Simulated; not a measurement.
Species: neutral hassium. Configuration: [Rn] 5f12 6d8 7s2 (not the ground configuration).

Calculated with a radial shooting solver on a logarithmic mesh with Libxc functionals: Dirac Kohn-Sham, PBEsol, spin-unpolarised, spherical densities, finite nucleus; open shells fill j = l - 1/2 first; Fermi nuclear charge, rms radius 5.97 fm (estimated from 0.836 A^(1/3) + 0.57 fm).

Energy parts (hartree):
| part | energy |
|---|---|
| total | -42848.6508 |
| kinetic | 58821.2627 |
| electron-nucleus | -116461.3718 |
| Hartree | 15433.4602 |
| exchange-correlation | -642.0018 |

Orbitals (lengths in bohr, moments of r in powers of bohr; <r^-3> diverges for s and p1/2):
| orbital | occ. | eigenvalue (hartree) | <r^-3> | small-component weight |
|---|---|---|---|---|
| 1s1/2 | 2 | -6373.579 | - | 1.87e-01 |
| 2s1/2 | 2 | -1272.508 | - | 4.58e-02 |
| 2p1/2 | 2 | -1237.741 | - | 4.64e-02 |
| 2p3/2 | 4 | -913.3571 | 64330 | 3.59e-02 |
| 3s1/2 | 2 | -337.5947 | - | 1.61e-02 |
| 3p1/2 | 2 | -320.7687 | - | 1.61e-02 |
| 3p3/2 | 4 | -243.0122 | 17170 | 1.30e-02 |
| 3d3/2 | 4 | -216.5665 | 3104 | 1.29e-02 |
| 3d5/2 | 6 | -202.6703 | 2132 | 1.22e-02 |
| 4s1/2 | 2 | -94.56217 | - | 6.19e-03 |
| 4p1/2 | 2 | -86.44132 | - | 6.11e-03 |
| 4p3/2 | 4 | -64.61267 | 4942 | 4.91e-03 |
| 4d3/2 | 4 | -51.90657 | 867.8 | 4.69e-03 |
| 4d5/2 | 6 | -48.24557 | 575.7 | 4.43e-03 |
| 4f5/2 | 6 | -31.53340 | 154.6 | 4.08e-03 |
| 4f7/2 | 8 | -30.47289 | 141.0 | 3.98e-03 |
| 5s1/2 | 2 | -23.81601 | - | 2.29e-03 |
| 5p1/2 | 2 | -20.26583 | - | 2.18e-03 |
| 5p3/2 | 4 | -14.17587 | 1373 | 1.71e-03 |
| 5d3/2 | 4 | -8.97983 | 215.2 | 1.48e-03 |
| 5d5/2 | 6 | -8.09289 | 139.9 | 1.38e-03 |
| 5f5/2 | 6 | -2.05711 | 26.41 | 9.55e-04 |
| 5f7/2 | 6 | -1.88240 | 23.63 | 9.17e-04 |
| 6s1/2 | 2 | -4.09403 | - | 6.54e-04 |
| 6p1/2 | 2 | -2.86649 | - | 5.65e-04 |
| 6p3/2 | 4 | -1.65948 | 253.4 | 3.85e-04 |
| 6d3/2 | 4 | -0.30246 | 22.32 | 2.00e-04 |
| 6d5/2 | 4 | -0.21575 | 13.03 | 1.68e-04 |
| 7s1/2 | 2 | -0.29559 | - | 8.75e-05 |

The highest occupied level is 6d5/2 at -5.871 eV. The electron density at the nucleus is 2.456e+07 e/bohr^3. Summed over all electrons, <r^2> = 82.83 bohr^2, which gives a Langevin (diamagnetic) susceptibility term of -65.6 x 10^-6 cm^3/mol.

The calculation behind this needed 0.22 s on one thread (processor not recorded).
